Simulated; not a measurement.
Problem. Valence configurations of Cm IV (all share [Rn]). Method: non-relativistic Kohn-Sham, PBEsol, spin-polarised, spherical densities, point nucleus; open shells are filled with parallel spins first (spin-orbit coupling, left out, can overturn this in heavy ions); relativity is left out, which matters for an element this heavy; computed with a radial shooting solver on a logarithmic mesh with Libxc functionals. Order these by energy: 5f6 6d1; 5f7; 5f5 6d2; 5f6 7p1; 5f6 7s0.5 7p0.5; 5f5.5 6d1 7p0.5; 5f6 7s1; 5f6.5 7s0.5; 5f5 7s2; 5f5 7s1.5 7p0.5.

Solution. From the lowest, in eV above it: 5f7 0.000; 5f6.5 7s0.5 10.345; 5f6 6d1 16.361; 5f6 7s1 21.989; 5f6 7s0.5 7p0.5 24.149; 5f6 7p1 26.286; 5f5.5 6d1 7p0.5 30.870; 5f5 6d2 35.793; 5f5 7s2 50.666; 5f5 7s1.5 7p0.5 52.618. NIST lists [Rn] 5f7 as the ground configuration; this level of theory agrees among the configurations tried. The energies are those of spherical high-spin densities, not of single terms. Relativity is left out, which favours d and f over s occupation in heavy atoms.

Cost: 10 timed runs behind this needed 0.35 to 0.39 s of wall time each (median 0.36 s), on one thread (processor not recorded).
